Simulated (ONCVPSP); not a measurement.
## Plane-wave convergence, ONCV potential for aluminium

Al, optimised norm-conserving Vanderbilt (ONCV), made with ONCVPSP 4.0.1 (LDA (Perdew-Wang 92), scalar-relativistic). Core [Ne], reference 3s2 (charge +1). Waves: 3s: rc 1.65 bohr, ncon 5, nbas 8, qcut 4.1 1/bohr, local; p scattering state at 0.39 Ha: rc 1.65 bohr, ncon 5, nbas 10, qcut 5.7 1/bohr, 2 projectors, debl 3.3 Ha. Local part: the s channel. Core correction: none.

In the p channel the program set the typed energies aside and used 0.050, 3.350 Ha.

For each optimised wave give the share of its norm inside rc, the residual kinetic energy above qcut (Ha) and the cutoffs (Ha) for errors of 10, 1, 0.1 and 0.01 mHa per electron.

```json
{"wave": "3s", "norm inside rc": "0.210", "residual KE": "2.7e-03", "10 mHa": "3.7", "1 mHa": "38.8", "0.1 mHa": "57.0", "0.01 mHa": "65.2"}
{"wave": "p projector 1", "norm inside rc": "0.070", "residual KE": "2.5e-04", "10 mHa": "1.7", "1 mHa": "8.8", "0.1 mHa": "46.5", "0.01 mHa": "117.3"}
{"wave": "p projector 2", "norm inside rc": "0.112", "residual KE": "5.7e-02", "10 mHa": "86.0", "1 mHa": "148.5", "0.1 mHa": "163.3", "0.01 mHa": "193.2"}
```

The occupied waves need 39 Ha and 57 Ha for 1 and 0.1 mHa. The cutoffs count occupied waves only; projector 2 of the p channel, the hardest unoccupied one, needs 148 Ha at the loose tolerance.

The ONCVPSP run behind this took 3.9 s of wall time on one thread (processor not recorded).
